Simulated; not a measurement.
`[F][Al]1[CH]=[C]1[SiH3]` + `[OH][SnH]([F])[F]` → `[F][SnH]([F])[O][SiH3]` + `[F][Al]1[CH]=[CH]1` at 600 K and 1 bar (ligand exchange at the Si–C bond).

Isolated molecules relaxed with PBE0-D4/def2-TZVP; ΔE leaves out vibrations. CCSD(T)/CBS adds triple-zeta CCSD(T) − MP2 to the extrapolated MP2 energy (def2 sets, frozen cores). Elements past krypton have def2 core potentials. For Sn outer-core shells are correlated without core-valence functions, which leaves a few kJ/mol of doubt a bond. One conformer a species, not always the lowest.

```
                  species  CCSD(T)/CBS energy (Eh)  H − E (kJ/mol)  S (J/(mol·K))
`[F][Al]1[CH]=[C]1[SiH3]`               -709.39382           185.6          433.5
      `[OH][SnH]([F])[F]`               -490.06891           111.7          402.9
 `[F][SnH]([F])[O][SiH3]`               -780.38706           172.4          500.5
     `[F][Al]1[CH]=[CH]1`               -419.10904           124.4          336.2
```

H − E and S are ideal-gas, rigid-rotor, harmonic terms from PBE0-D4/def2-TZVP, for one conformer and one mirror image of each species. 1 Eh = 2625.50 kJ/mol, R = 8.31446 J/(mol·K).

Task: By hand: ΔE, ΔH, ΔS and ΔG.

Result: ΔE = (-780.38706) + (-419.10904) − (-709.39382) − (-490.06891) = -0.03337 Eh = -87.6 kJ/mol. Δ(H − E) = 172.4 + 124.4 − 185.6 − 111.7 = -0.5, so ΔH = -88.1 kJ/mol. ΔS = 500.5 + 336.2 − 433.5 − 402.9 = 0.3 J/(mol·K). ΔG = -88.1 − 600 × (0.3)/1000 = -88.3 kJ/mol.

Task: By hand: the equilibrium constant, and the temperature at which ΔG would vanish if ΔH and ΔS stayed fixed.

Result: log₁₀ K = −ΔG/(RT ln 10) = 7.7. ΔH and −TΔS have one sign here, so there is no such temperature.

The number of gas molecules stays the same, so ΔS is small and ΔH decides. A doubt of 5 kJ/mol in ΔE shifts log₁₀ K by 0.4 here. Other conformers and mirror images would add mixing entropy, several J/(mol·K) or more a flexible species. Modes under 60 cm⁻¹, often nearly free rotors, make the harmonic entropy too high. These are equilibria of isolated gas molecules and say nothing of rates. Largest T1 diagnostic: 0.015 (customary marks: 0.02 for closed shells, 0.045 for open ones).

ΔS is within the doubt of such terms, so its sign, and with it that verdict, could turn.

Wall times of runs on species here (6 to 9 atoms): PBE0-D4/def2-TZVP relaxation (4 runs), 16 to 63 s each; PBE0-D4/def2-TZVP vibrational analysis (4 runs), 65 s to 3.5 min each. They ran on 2 to 4 threads of Arm Neoverse V1 (where recorded). Some hosts were shared with other jobs. The program was a development build.
